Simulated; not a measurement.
Reactions of CH$_{9}$BSi$_{2}$ (`B[SiH](C)[SiH3]`).

Calculated with an electronic-structure code (gas phase, PBE0-D4/def2-TZVP geometries, no zero-point term in ΔE). CBS: MP2 limit from def2 TZ/QZ plus the TZ coupled-cluster correction, frozen cores. This one scheme is used for every species. DFT in def2-TZVPP. B3LYP here is the variant with VWN-RPA as its local correlation; programs differ in this. def2 core potentials past Kr. For Br, I outer-core shells are correlated without core-valence functions, which leaves a few kJ/mol of doubt a bond. Scalar relativity is left out up to krypton. One conformer a species, not always the lowest. Close contacts that the SMILES don't draw, and that count in the energies: Br···B 2.28 Å in `BC(F)Br`.

| reaction | B2PLYP (eV) | HF/CBS(def2) (eV) | B3LYP-D4 (eV) | PBE-D4 (eV) | CCSD(T)/CBS(def2) (eV) |
| --- | --- | --- | --- | --- | --- |
| `B[SiH](C)[SiH3]` + `NB(S)S` → `C[SiH]([SiH3])BN` + `SBS` | -0.66 | -0.51 | -0.64 | -0.70 | -0.62 |
| `B[SiH](C)[SiH3]` + CH₄ → `B[SiH](C)C` + SiH₄ | 0.16 | 0.01 | 0.22 | 0.36 | 0.18 |
| `B[SiH](C)[SiH3]` + `CC(=N)CF` → `C[SiH]([SiH3])CF` + `BC(C)=N` | -0.10 | -0.04 | -0.11 | -0.06 | -0.07 |
| `B[SiH](C)[SiH3]` + `C=C([SiH3])[SiH3]` → `B[SiH2]C` + `[SiH3]C=C([SiH3])[SiH3]` | 0.22 | 0.15 | 0.23 | 0.35 | 0.22 |
| `B[SiH](C)[SiH3]` + HCl → `B[SiH](C)Cl` + SiH₄ | -1.03 | -1.24 | -0.97 | -0.79 | -0.97 |
| `B[SiH](C)[SiH3]` + `CNB(F)S` → `CNB(F)[SiH3]` + `B[SiH](C)S` | 0.25 | 0.19 | 0.26 | 0.32 | 0.23 |
| `B[SiH](C)[SiH3]` + `FC(Br)I` → `C[SiH]([SiH3])I` + `BC(F)Br` | -2.07 | -2.10 | -2.02 | -2.03 | -2.08 |
| `B[SiH](C)[SiH3]` + `OC=S` → `C[SiH]([SiH3])C=S` + `BO` | -1.92 | -1.96 | -1.89 | -1.69 | -1.99 |
| `B[SiH](C)[SiH3]` → `B[SiH2]C[SiH3]` | 0.06 | -0.08 | 0.11 | 0.24 | 0.06 |
| `B[SiH](C)[SiH3]` → `CB([SiH3])[SiH3]` | 0.07 | 0.07 | 0.06 | 0.06 | 0.08 |

Largest T1 diagnostic: 0.018, for `OC=S`.

Wall-clock times of runs on species here (2 to 15 atoms): PBE0-D4/def2-TZVPP single point (26 runs), 0.2 to 8.5 s each on 2 to 4 threads, plus one NVIDIA H100 GPU for 2 of the runs; CCSD(T)/def2-TZVPP single point (26 runs), 0.25 s to 16 min each on 2 to 4 threads, plus one NVIDIA H100 GPU for 3 of the runs. They ran on various AMD EPYC, Arm Neoverse and Intel Xeon processors (where recorded). Some hosts and some GPUs were shared, and the program was a development build.
